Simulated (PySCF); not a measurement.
Nuclear repulsion and electron count by hand

System: C₂HCl₂, charge +1, singlet, at a GFN2-xTB geometry (a state made from the parent by changing its charge). Level: B97M-V/STO-3G run with PySCF. Sums are taken with unrounded values, so a last digit can differ.

Coordinates (Å):

```
atom         x         y         z
----  --------  --------  --------
Cl1    2.12805  -0.17492   0.03182
C2     0.62388   0.20128   0.02175
C3    -0.59492   0.60304   0.01836
Cl4   -2.09550  -0.20869  -0.05006
H5    -0.72714   1.69544   0.06958
```

Question: Work out the nuclear repulsion energy and the numbers of alpha and beta electrons.

Answer: In atomic units each pair adds Z_i Z_j / r_ij, with r in bohr (1 bohr = 0.529177 Å).
| pair | r (Å) | r (bohr) | Z_i Z_j | term (Eh) |
|---|---|---|---|---|
| Cl1-C2 | 1.5505 | 2.9301 | 102 | 34.8113 |
| Cl1-C3 | 2.8320 | 5.3516 | 102 | 19.0596 |
| Cl1-Cl4 | 4.2245 | 7.9831 | 289 | 36.2015 |
| Cl1-H5 | 3.4135 | 6.4505 | 17 | 2.6354 |
| C2-C3 | 1.2833 | 2.4251 | 36 | 14.8447 |
| C2-Cl4 | 2.7510 | 5.1987 | 102 | 19.6202 |
| C2-H5 | 2.0150 | 3.8077 | 6 | 1.5757 |
| C3-Cl4 | 1.7074 | 3.2266 | 102 | 31.6126 |
| C3-H5 | 1.1016 | 2.0817 | 6 | 2.8823 |
| Cl4-H5 | 2.3479 | 4.4368 | 17 | 3.8316 |
The sum is 167.0750 Eh; PySCF gives 167.0750 Eh. The atomic numbers add up to 47, so at charge +1 there are 46 electrons; multiplicity 1 means 0 unpaired, so 23 alpha and 23 beta.
